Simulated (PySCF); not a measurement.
A survey of 19F NMR shifts

Method: σ from GIAO-PBE0/pcSseg-1, GFN2-xTB geometry, in PySCF 2.14.0 with density-fitted response routines (one averaged value for each set of equivalent atoms, no relativistic terms, a single conformation, gas phase).

Shieldings were converted by a linear fit to measured shifts: 19F: δ = 146.13 − 0.903σ +14.6 on sp3 carbon (rms 6.0 ppm, 223 shifts, 7.0 ppm with the 5 outliers that the fit left out vs CFCl3, solution or neat liquid). Occasional misses reach two or three times the rms, and more in compound classes unlike the fitted ones.

(1) Give the 19F shifts of `C#C[C@@H](CO)C(F)(F)F`, `FC[C@@H]1O[C@@H](F)C=C1F`, `C=CC(OCF)=C(F)F`, `FC(F)[C@@H]1C=C[C@@H](F)O1`.

(2) Order these by 19F shift, lowest first.
A. C[C@H](O)CCSCF
B. N#Cc1cc(F)cnn1
C. CS(=O)(=O)c1ccc(F)cc1
D. FC(F)(F)C=C1CCC1

Results:

(1) 
```json
{"compound": "C#C[C@@H](CO)C(F)(F)F", "environment": "fluorine of a CF3 group (×3)", "δ (ppm)": "-70.0"}
{"compound": "[F:1][CH2:2][C@@H:3]1[O:4][C@@H:5]([F:6])[CH:7]=[C:8]1[F:9]", "environment": "F6: fluorine on an sp3 carbon", "δ (ppm)": "-101.0"}
{"compound": "[F:1][CH2:2][C@@H:3]1[O:4][C@@H:5]([F:6])[CH:7]=[C:8]1[F:9]", "environment": "F9: vinylic fluorine", "δ (ppm)": "-131.8"}
{"compound": "[F:1][CH2:2][C@@H:3]1[O:4][C@@H:5]([F:6])[CH:7]=[C:8]1[F:9]", "environment": "F1: fluorine on an sp3 carbon", "δ (ppm)": "-228.7"}
{"compound": "[CH2:1]=[CH:2][C:3]([O:4][CH2:5][F:6])=[C:7]([F:8])[F:9]", "environment": "F9: vinylic fluorine", "δ (ppm)": "-103.5"}
{"compound": "[CH2:1]=[CH:2][C:3]([O:4][CH2:5][F:6])=[C:7]([F:8])[F:9]", "environment": "F8: vinylic fluorine", "δ (ppm)": "-111.2"}
{"compound": "[CH2:1]=[CH:2][C:3]([O:4][CH2:5][F:6])=[C:7]([F:8])[F:9]", "environment": "F6: fluorine on an sp3 carbon", "δ (ppm)": "-149.3"}
{"compound": "[F:1][CH:2]([F:3])[C@@H:4]1[CH:5]=[CH:6][C@@H:7]([F:8])[O:9]1", "environment": "F8: fluorine on an sp3 carbon", "δ (ppm)": "-105.3"}
{"compound": "[F:1][CH:2]([F:3])[C@@H:4]1[CH:5]=[CH:6][C@@H:7]([F:8])[O:9]1", "environment": "F1: fluorine of a CF2 group", "δ (ppm)": "-127.4"}
{"compound": "[F:1][CH:2]([F:3])[C@@H:4]1[CH:5]=[CH:6][C@@H:7]([F:8])[O:9]1", "environment": "F3: fluorine of a CF2 group", "δ (ppm)": "-128.6"}
```

(2) A (-181.4 ppm, fluorine on an sp3 carbon), B (-118.6 ppm, aryl fluorine), C (-103.8 ppm, aryl fluorine), D (-62.1 ppm, fluorine of a CF3 group).

Run times: 8 timed runs behind this (PBE0/pcSseg-1 NMR shielding; inputs of 11 to 19 atoms) needed 16 to 55 s of wall time each (median 34 s), on one thread of various Arm Neoverse and Intel Xeon processors (where recorded). Some hosts were shared with other jobs.
